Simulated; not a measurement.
Computed with an electronic-structure code on PBE0-D4/def2-TZVP structures; ΔE is electronic, products minus reactants. CBS: MP2 limit from def2 TZ/QZ plus the TZ coupled-cluster correction, frozen cores. One conformer a species, not always the lowest.

`C=C[SiH](Cl)C=C` + `BNCO` → `BNCOC=C` + `C=C[SiH2]Cl`  (substitution at a C–Si bond)

`C=C[SiH](Cl)C=C`:

Cartesian coordinates in Å:
```
C 1.425 1.302 -1.306
C 1.098 0.130 -0.769
Si -0.653 -0.465 -0.713
Cl -0.800 -2.288 -1.677
C -1.248 -0.701 1.025
C -0.574 -0.253 2.080
H 0.677 1.956 -1.746
H 2.450 1.661 -1.337
H 1.887 -0.492 -0.349
H -1.510 0.485 -1.467
H -2.190 -1.222 1.189
H 0.372 0.272 1.973
H -0.935 -0.387 3.096
```

`BNCO`:

Cartesian coordinates in Å:
```
B 1.200 0.900 -0.469
N 0.061 0.586 0.258
C -0.895 -0.440 -0.059
O -0.940 -1.455 0.907
H 1.431 0.279 -1.467
H 1.917 1.774 -0.080
H -0.152 1.082 1.111
H -0.641 -0.826 -1.052
H -1.908 -0.029 -0.089
H -0.072 -1.870 0.942
```

`BNCOC=C`:

Cartesian coordinates in Å:
```
B -0.773 2.200 1.386
N -0.375 0.871 1.422
C 0.227 0.151 0.353
O -0.702 -0.800 -0.133
C -0.271 -1.602 -1.124
C 0.912 -1.592 -1.732
H -0.583 2.828 0.385
H -1.279 2.677 2.359
H -0.536 0.314 2.248
H 1.128 -0.381 0.685
H 0.496 0.854 -0.441
H -1.046 -2.309 -1.396
H 1.095 -2.313 -2.516
H 1.707 -0.899 -1.495
```

`C=C[SiH2]Cl`:

Cartesian coordinates in Å:
```
C 1.002 1.104 -0.480
C -0.232 0.634 -0.321
Si -0.546 -1.061 0.347
Cl -1.616 -0.949 2.105
H 1.877 0.518 -0.210
H 1.197 2.093 -0.886
H -1.074 1.263 -0.601
H -1.357 -1.880 -0.586
H 0.750 -1.722 0.632
```

```csv
level,ΔE (kcal/mol)
CCSD/def2-TZVPP,14.2
HF/def2-QZVPP,12.2
HF/CBS(def2),12.2
CCSD/CBS(def2),14.9
```

(1) What does CCSD(T)/CBS give? (Estimate.)

Largest T1 diagnostic among the species: 0.013.

## Answers

(1) The program gave: +14.9 kcal/mol. The listed levels differ from it by -0.7, -2.7, -2.7, 0.0 kcal/mol.

From PBE to PBE0 (25 % exact exchange), in def2-TZVPP and without D4, ΔE moves by +0.9 kcal/mol. The D4 term adds +1.2 kcal/mol with B3LYP and +0.7 kcal/mol with PBE0; it sums over pairs of atoms, weighted by their polarisabilities, and B3LYP, whose exchange is more repulsive, gets the larger term.

B3LYP here is the variant with VWN-RPA as its local correlation; programs differ in this.

CCSD(T)/CBS has its own doubt, a few kJ/mol and more with outer-core shells, so smaller differences from it don't rank the levels.

Wall-clock times of runs on species here (9 to 14 atoms): PBE0-D4/def2-TZVPP single point (4 runs), 2.5 to 4.2 s each on 2 to 4 threads, plus one NVIDIA H100 GPU for one of the runs; PBE0-D4/def2-TZVP relaxation (4 runs), 17 to 43 s each on 2 to 4 threads, plus one NVIDIA H100 GPU for one of the runs; CCSD(T)/def2-TZVPP single point (4 runs), 6 s to 7.6 min each on 2 to 4 threads, plus one NVIDIA H100 GPU for one of the runs; PBE0-D4/def2-TZVP vibrational analysis (2 runs), 1.9 to 2.8 min each on 2 threads. They ran on various AMD EPYC, Arm Neoverse and Intel Xeon processors (where recorded). Some hosts and some GPUs were shared, so the times are rough. The program was a development build.
